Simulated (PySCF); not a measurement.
Intended: Cl4SW, triplet, geometry from GFN2-xTB (such geometries of metal compounds can be far from the true shape) (the multiplicity is a formal guess) (core potentials on W), PySCF with DF-HF/def2-SV(P).

Here is a job for PySCF.
```python
from pyscf import gto, scf

mol = gto.M(
    atom='''
W     0.000372   -0.000160    0.000395
S     1.597695   -0.688987    1.694562
Cl   -1.520087    0.655519   -1.612248
Cl    0.335022    2.121083    0.557249
Cl    1.258392   -0.948693   -1.561470
Cl   -1.578661   -1.178752    1.019869
''',
    basis='def2-sv(p)',
    charge=0,
    spin=2,
    verbose=4,
)

mf = scf.UHF(mol)
mf = mf.density_fit(auxbasis='def2-universal-jkfit')
mf.kernel()
mf.analyze()
```

The log (banner, timings and long lists left out):

```
spin_pop of  4 Cl 4pz       0.00627
spin_pop of  4 Cl 3dxy      0.04706
spin_pop of  4 Cl 3dyz      0.00509
spin_pop of  4 Cl 3dz^2     0.02745
spin_pop of  4 Cl 3dxz     -0.10896
spin_pop of  4 Cl 3dx2-y2    0.00120
spin_pop of  5 Cl 1s        0.00000
spin_pop of  5 Cl 2s       -0.00003
spin_pop of  5 Cl 3s       -0.00101
spin_pop of  5 Cl 4s       -0.00552
spin_pop of  5 Cl 2px       0.00000
spin_pop of  5 Cl 2py       0.00000
spin_pop of  5 Cl 2pz       0.00000
spin_pop of  5 Cl 3px      -0.04328
spin_pop of  5 Cl 3py      -0.10397
spin_pop of  5 Cl 3pz       0.01334
spin_pop of  5 Cl 4px       0.01000
spin_pop of  5 Cl 4py       0.00067
spin_pop of  5 Cl 4pz       0.01486
spin_pop of  5 Cl 3dxy     -0.20087
spin_pop of  5 Cl 3dyz      0.03402
spin_pop of  5 Cl 3dz^2     0.17756
spin_pop of  5 Cl 3dxz     -0.18741
spin_pop of  5 Cl 3dx2-y2    0.27359
 ** Mulliken Spin Density (per atom)  **
spin density of  0 W =      0.02247
spin density of  1 S =      0.67752
spin density of  2 Cl =      1.32460
spin density of  3 Cl =     -0.00361
spin density of  4 Cl =     -0.00294
spin density of  5 Cl =     -0.01804

WARN: Weak orthogonality for localized orbitals 1.59704251743672e-07

 ** Mulliken pop alpha/beta on meta-lowdin orthogonal AOs **
 ** Mulliken pop       alpha | beta **
In total            80.00000 | 78.00000
 ** Mulliken atomic charges   ( Nelec_alpha | Nelec_beta ) **
charge of  0W =     24.87642  (    24.57303     24.55055 )
charge of  1S =     -4.75245  (    10.71499     10.03746 )
charge of  2Cl =     -4.43249  (    11.37854     10.05395 )
charge of  3Cl =     -5.22382  (    11.11010     11.11372 )
charge of  4Cl =     -5.22613  (    11.11160     11.11454 )
charge of  5Cl =     -5.24152  (    11.11174     11.12978 )
Dipole moment(X, Y, Z, Debye): -3.66883,  0.65258, -2.51281
```

Question: Find the mistake and give the fix.

Answer: The core potential that belongs to the basis was left out. The run doesn't converge: `SCF not converged.`. Mend: add ecp for W.
```diff
     basis='def2-sv(p)',
+    ecp={'W': 'def2-sv(p)'},
     charge=0,
```
The mended run converges to -2301.28659 Eh.
